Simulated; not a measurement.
A made-up structure of C2HSSi, doublet:

| atom | x (Å) | y (Å) | z (Å) |
| --- | --- | --- | --- |
| C1 | -0.2524 | 0.7456 | 0.0618 |
| Si2 | -0.6468 | -0.0803 | 1.5744 |
| C3 | 0.2031 | -0.5281 | -0.1009 |
| S4 | 0.9104 | -1.7213 | -0.9112 |
| H5 | -1.0244 | -0.2823 | 2.9283 |

It is relaxed with PBE-D4/def2-SVP and then PBE0-D4/def2-TZVP. Atoms count as bonded within 1.22 times the sum of their covalent radii (H–H: 0.88 Å). The end point is not checked to be a true minimum.

Task: Does its bonding change? (A judgement: the text doesn't fix the answer.)

Result: The calculation gives: Yes. Formed: none; broken: Si2–C3.

Where it ends: The first stage lowers the energy by 1.93 eV in 14 steps. It ends as C₂HSSi ([SiH][C][C][S]):
C1  (-0.114, -0.399, 0.745)
Si2  (-0.318, -0.173, 2.436)
C3  (0.357, -0.748, -0.386)
S4  (0.878, -1.145, -1.806)
H5  (-1.612, 0.598, 2.563)
(Å)

Labels in which every atom is bracketed show which atoms are joined, not bond orders.

For scale, one of the runs: PBE0-D4/def2-TZVP relaxation, 142 basis functions, launched by `dft run in.yaml --threads 2 --pin off --events-out ev --progress --plain --max-ram 4352MiB`. Hardware: 2 CPU threads of an Arm Neoverse V1, shared host. Wall time about 37 s.
